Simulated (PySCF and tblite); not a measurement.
The numbers below are computed, except where a source is named.
Conformers and averaged properties: C4H8O2S, numbered as in [CH3:1][O:2]/[CH:3]=[CH:4]\[S@:5]([CH3:6])=[O:7]

Search: ETKDG and KDG, MMFF94s, GFN2-xTB, 90 starts; geometries at GFN2-xTB. Free energies are B3LYP-D3(BJ)/def2-SVP (IEF-PCM, methanol) single points with GFN2-xTB rigid-rotor and vibrational terms (modes under about 100 cm⁻¹ blended into free rotors). Symmetry numbers and mirror images are counted. Conformers within 2.5 kcal/mol (GFN2-xTB free energy) were kept, 6 at most. GIAO shieldings: WP04/pcSseg-1 (IEF-PCM, methanol). Shifts are against TMS (¹H), TMS (¹³C) at the same level. Run with PySCF (density fitting) and tblite.

Torsions listed: C1–O2–C3–C4, C3–C4–S5–O7.

```
conformer        shape  symmetry  E(GFN2) kcal/mol  E(DFT) kcal/mol  G(298.15 K) kcal/mol  weight %  dipole D
        1  -174°, 174°        C1              0.73             0.00                  0.00      91.0      7.21
        2   167°, -40°        C1              2.67             1.52                  1.77       4.6      5.54
        3    -6°, 146°        C1              0.00             0.96                  1.80       4.4      4.66
```

Weights (%) against temperature:

```json
{"T (K)": "250", "1": "94.4", "2": "2.8", "3": "2.9", "S(mix) cal/mol/K": "0.51"}
{"T (K)": "298.15", "1": "91.0", "2": "4.6", "3": "4.4", "S(mix) cal/mol/K": "0.72"}
{"T (K)": "350", "1": "87.3", "2": "6.7", "3": "6.0", "S(mix) cal/mol/K": "0.93"}
```

Averaged shifts at 298.15 K. ¹H: 6.57 (H3, 1H), 5.39 (H4, 1H), 3.89 (H1, 3H), 2.62 (H6, 3H) ppm. ¹³C: 158.3 (C3), 128.5 (C4), 63.4 (C1), 50.3 (C6) ppm.

Coordinates of conformer 1 (Å):

```xyz
15

C     2.367    1.040   -0.227
O     1.079    0.484   -0.357
C     0.855   -0.668    0.322
C    -0.278   -1.342    0.191
S    -1.549   -0.843   -1.002
C    -2.203    0.530    0.057
O    -2.556   -1.905   -0.953
H     2.349    1.982   -0.771
H     3.128    0.385   -0.662
H     2.615    1.231    0.823
H     1.641   -0.988    1.001
H    -0.475   -2.255    0.723
H    -3.058    0.962   -0.452
H    -2.506    0.130    1.018
H    -1.414    1.264    0.165
```

The minima are those of GFN2-xTB; planar forms about aryl–S or allylic bonds may be saddles in DFT. Shifts are unscaled: against experiment ¹³C can be off by 15 ppm or more and ¹H by 0.8 ppm.

Search and properties took 73 s on 1 thread of Arm Neoverse V2, shared host (rough), launched as `OMP_NUM_THREADS=1 python ens_run.py task.json out`.


Conformer gaps in def2-SVP on xTB geometries can be 2 kcal/mol too large for S=O, P=O and other polar bonds.